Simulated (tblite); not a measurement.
Computed with GFN2-xTB (tblite): harmonic, unscaled wavenumbers at the GFN2-xTB geometry, gas phase. The method is semi-empirical: single wavenumbers can be off by several per cent or more. Modes of hydrogen on silicon can be 10 to 20 % off. One conformer each. Thermal functions are those of the rigid rotor and harmonic oscillator, without mixing of conformers.

Task: Order these by their ideal-gas entropy at 200 K and 1 bar, highest first (cal/(mol K)).
A. `C[C@@H](O)C(=O)OC(C)(C)C`
B. `CCC1CCC(=O)CC1`
C. `CC(C)[S@@](=O)[O-]`
D. `c1nc2cccc(c2s1)Cl`
E. `C=C[SiH2][C@](C)(Cl)C(F)(F)F`
F. `C=C/C(C)=C(\Cl)C(=O)F`
G. `CO/C=C/C1CCCC1`

Result: E (97.3), A (92.6), F (88.9), G (86.2), B (82.0), D (77.9), C (76.3).

| SMILES | atoms | mass (u) | symmetry number | modes under 300 cm⁻¹ | ZPE (kcal/mol) | S translation (cal/(mol K)) | S rotation | S vibration | S | Cp |
| --- | --- | --- | --- | --- | --- | --- | --- | --- | --- | --- |
| C=C[SiH2][C@](C)(Cl)C(F)(F)F | 18 | 188.00 | 1 | 11 | 73.1 | 39.6 | 29.5 | 28.2 | 97.3 | 36.2 |
| C[C@@H](O)C(=O)OC(C)(C)C | 24 | 146.09 | 1 | 11 | 126.9 | 38.9 | 28.6 | 25.1 | 92.6 | 36.0 |
| C=C/C(C)=C(\Cl)C(=O)F | 15 | 148.01 | 1 | 7 | 64.7 | 38.9 | 28.5 | 21.4 | 88.9 | 28.2 |
| CO/C=C/C1CCCC1 | 23 | 126.10 | 1 | 8 | 127.5 | 38.5 | 28.2 | 19.6 | 86.2 | 27.1 |
| CCC1CCC(=O)CC1 | 23 | 126.10 | 1 | 6 | 128.4 | 38.5 | 27.9 | 15.7 | 82.0 | 26.3 |
| Clc1cccc2ncsc12 | 14 | 168.98 | 1 | 4 | 56.4 | 39.3 | 29.0 | 9.6 | 77.9 | 22.9 |
| CC(C)[S@@](=O)[O-] | 13 | 107.02 | 1 | 6 | 61.9 | 38.0 | 25.9 | 12.5 | 76.3 | 22.1 |

Entropies and Cp are for 200 K and 1 bar.

Time and hardware: 6 of the runs behind this (GFN2-xTB harmonic vibrations; inputs of 13 to 24 atoms) took 0.32 to 1.6 s of wall time each (median 0.79 s), on one thread of various AMD EPYC, Arm Neoverse and Intel Xeon processors. The hosts were shared, so the times are rough.
